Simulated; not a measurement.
Ge2+, 30 electrons, occupied as [Ar] 3d9.5 4s2 5s0.5 (fractional occupations, a model configuration). Calculated with a radial shooting solver on a logarithmic mesh with Libxc functionals: Dirac Kohn-Sham, exchange-only LDA, spin-unpolarised, spherical densities, finite nucleus; open shells are shared between the two j in proportion to 2j + 1; Fermi nuclear charge, rms radius 4.0742 fm.

Normalised radial functions P(r) = r R(r) (large component), r in bohr:

r	3s1/2	3d5/2
0.002423	0.1064	0.0000
0.002798	0.1209	0.0000
0.003232	0.1371	0.0000
0.003732	0.1551	0.0000
0.00431	0.1749	0.0000
0.005018	0.1980	0.0001
0.005795	0.2218	0.0001
0.006693	0.2474	0.0001
0.007729	0.2745	0.0002
0.008927	0.3027	0.0003
0.01031	0.3315	0.0004
0.01191	0.3599	0.0007
0.01375	0.3868	0.0010
0.01588	0.4105	0.0015
0.01834	0.4292	0.0023
0.02118	0.4402	0.0034
0.02446	0.4407	0.0051
0.02825	0.4275	0.0075
0.03262	0.3970	0.0111
0.03768	0.3458	0.0162
0.04351	0.2710	0.0236
0.05065	0.1647	0.0347
0.0585	0.0383	0.0495
0.06756	-0.1098	0.0699
0.07802	-0.2722	0.0976
0.09011	-0.4373	0.1345
0.1041	-0.5882	0.1827
0.1202	-0.7044	0.2442
0.1388	-0.7627	0.3205
0.1603	-0.7413	0.4123
0.1851	-0.6241	0.5190
0.2138	-0.4062	0.6377
0.2469	-0.0981	0.7631
0.2852	0.2715	0.8874
0.3293	0.6581	1.0005
0.3803	1.0076	1.0911
0.4392	1.2681	1.1487
0.5113	1.4058	1.1654
0.5905	1.3940	1.1364
0.682	1.2607	1.0666
0.7876	1.0438	0.9629
0.9096	0.7909	0.8351
1.051	0.5465	0.6944
1.213	0.3422	0.5516
1.401	0.1924	0.4167
1.618	0.0959	0.2975
1.869	0.0418	0.1989
2.158	0.0156	0.1234
2.492	0.0049	0.0700
2.879	0.0013	0.0359
3.324	0.0003	0.0164
3.839	0.0000	0.0065
4.434	0.0000	0.0022
5.162	0.0000	0.0006
5.961	0.0000	0.0001
6.885	0.0000	0.0000
7.951	0.0000	0.0000
9.182	0.0000	0.0000
10.6	0.0000	0.0000
12.25	0.0000	0.0000
14.14	0.0000	0.0000

3s1/2: eigenvalue -194.28 eV, 2 radial nodes at r = 0.0608, 0.257 bohr, <r> = 0.623 bohr, 90 % of the charge inside 0.932 bohr. 3d5/2: eigenvalue -55.435 eV, 0 radial nodes, <r> = 0.717 bohr, 90 % of the charge inside 1.21 bohr.

Time and hardware: the run behind this needed 0.12 s on one thread of Arm Neoverse N1. The host was shared, so the time is rough.
